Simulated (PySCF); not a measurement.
Someone meant to run CASSCF(2,4)/6-31G in PySCF on CH6FNOSi, singlet, at a GFN2-xTB geometry.

Here is a job for PySCF.
```python
from pyscf import gto, scf, mcscf
import numpy

mol = gto.M(
    atom='''
Si    0.33031882   -0.41902023    0.24178974
N     1.81344839    0.30244355    0.66702159
F     0.35339631   -1.12874301   -1.21510145
O    -0.68491717    0.83286802    0.19882662
C    -2.05388382    0.84196333   -0.08116481
H    -0.03927103   -1.50564534    1.12821065
H     2.67686078   -0.16817286    0.46766803
H     1.91752429    1.30162364    0.64123127
H    -2.37365076    1.88264593   -0.14635484
H    -2.61262566    0.34359608    0.71450423
H    -2.26536618    0.33909380   -1.02717791
''',
    basis='6-31g',
    verbose=4,
)

mf = scf.RHF(mol)
mf.kernel()
mc = mcscf.CASSCF(mf, 2, 4)
mc.fix_spin_(ss=0.0)
mc.kernel()
occ = numpy.linalg.eigvalsh(mc.fcisolver.make_rdm1(mc.ci, mc.ncas, mc.nelecas))[::-1]
ss = mc.fcisolver.spin_square(mc.ci, mc.ncas, mc.nelecas)[0]
print('natural occupations', occ.round(4), ' <S^2>', round(ss, 4))
```

Output, abridged:

```
PySCF version 2.14.0

[INPUT] verbose = 4
[INPUT] num. atoms = 11
[INPUT] num. electrons = 50
[INPUT] charge = 0
[INPUT] spin (= nelec alpha-beta = 2S) = 0
[INPUT] symmetry False subgroup None
[INPUT] Mole.unit = angstrom
[INPUT] Symbol           X                Y                Z      unit          X                Y                Z       unit  Magmom
[...]
nuclear repulsion = 257.842850690899
number of shells = 39
number of NR pGTOs = 158
number of NR cGTOs = 61
basis = 6-31g
ecp = {}

******** <class 'pyscf.scf.hf.RHF'> ********
method = RHF
initial guess = minao
damping factor = 0
level_shift factor = 0
DIIS = <class 'pyscf.scf.diis.CDIIS'>
diis_start_cycle = 1
diis_space = 8
diis_damp = 0
SCF conv_tol = 1e-09
SCF conv_tol_grad = None
SCF max_cycles = 50
direct_scf = True
direct_scf_tol = 1e-13
Set gradient conv threshold to 3.16228e-05
Initial guess from minao.
init E= -559.621764591613
[...]
cycle= 1 E= -558.901532877114  delta_E= 0.72  |g|= 0.632  |ddm|= 2.85
[...]
cycle= 2 E= -558.969266940225  delta_E= -0.0677  |g|= 0.364  |ddm|= 0.786
[...]
cycle= 3 E= -558.991787915154  delta_E= -0.0225  |g|= 0.0397  |ddm|= 0.249
[...]
cycle= 4 E= -558.992366908617  delta_E= -0.000579  |g|= 0.00986  |ddm|= 0.0691
[...]
cycle= 5 E= -558.992400697776  delta_E= -3.38e-05  |g|= 0.00319  |ddm|= 0.0145
[...]
cycle= 6 E= -558.992405559276  delta_E= -4.86e-06  |g|= 0.000998  |ddm|= 0.00637
[...]
cycle= 7 E= -558.992406110679  delta_E= -5.51e-07  |g|= 0.000312  |ddm|= 0.00224
[...]
cycle= 8 E= -558.992406167029  delta_E= -5.63e-08  |g|= 6.99e-05  |ddm|= 0.000795
[...]
cycle= 9 E= -558.992406169634  delta_E= -2.61e-09  |g|= 2.87e-05  |ddm|= 0.000167
[...]
cycle= 10 E= -558.992406169886  delta_E= -2.52e-10  |g|= 5.06e-06  |ddm|= 4.23e-05
[...]
Extra cycle  E= -558.992406169907  delta_E= -2.09e-11  |g|= 2.3e-06  |ddm|= 9.28e-06
converged SCF energy = -558.992406169907

******** <class 'pyscf.mcscf.mc1step.CASSCF'> ********
CAS (2e+2e, 2o), ncore = 23, nvir = 36
max_cycle_macro = 50
max_cycle_micro = 4
conv_tol = 1e-07
conv_tol_grad = None
orbital rotation max_stepsize = 0.02
orbital rotation threshold for CI restart = 0.01
augmented hessian ah_max_cycle = 30
augmented hessian ah_conv_tol = 1e-12
augmented hessian ah_linear dependence = 1e-14
augmented hessian ah_level shift = 1e-08
augmented hessian ah_start_tol = 2.5
augmented hessian ah_start_cycle = 3
augmented hessian ah_grad_trust_region = 3
kf_trust_region = 3
kf_interval = 4
ci_response_space = 4
ci_grad_trust_region = 3
with_dep4 0
natorb = False
canonicalization = True
sorting_mo_energy = False
ao2mo_level = 2
internal_rotation = False
******** <class 'pyscf.fci.addons.SpinPenaltyFCISolver'> ********
max. cycles = 50
conv_tol = 1e-08
davidson only = True
linear dependence = 1e-12
level shift = 0.001
max iter space = 12
nroots = 1
pspace_size = 400
spin = None
CASCI E = -558.992406169907  S^2 = 0.0000000
Set conv_tol_grad to 0.000316228
macro iter   1 (  1 JK    1 micro), CASSCF E = -558.992406169907  dE =  0.00000000e+00  S^2 = 0.0000000
               |grad[o]|=2.3e-06  |grad[c]|=8.88e-15  |ddm|=    0  |maxRot[o]|=    0
1-step CASSCF converged in   1 macro (  1 JK   1 micro) steps
CASSCF canonicalization
Density matrix diagonal elements [2. 2.]
CASSCF energy = -558.992406169907
CASCI E = -558.992406169907  E(CI) = -3.50934403623171  S^2 = 0.0000000
natural occupations [2. 2.]  <S^2> 0.0
```

### Question
Diagnose this run.

### Answer
The numbers of orbitals and electrons are swapped; PySCF takes orbitals first. The run ends without an error, but with the wrong result: -558.99241 Eh against -559.00655 Eh for the correct input (8.88 kcal/mol). Mend: CASSCF(mf, 4, 2).
```diff
 mf.kernel()
-mc = mcscf.CASSCF(mf, 2, 4)
+mc = mcscf.CASSCF(mf, 4, 2)
 mc.fix_spin_(ss=0.0)
```
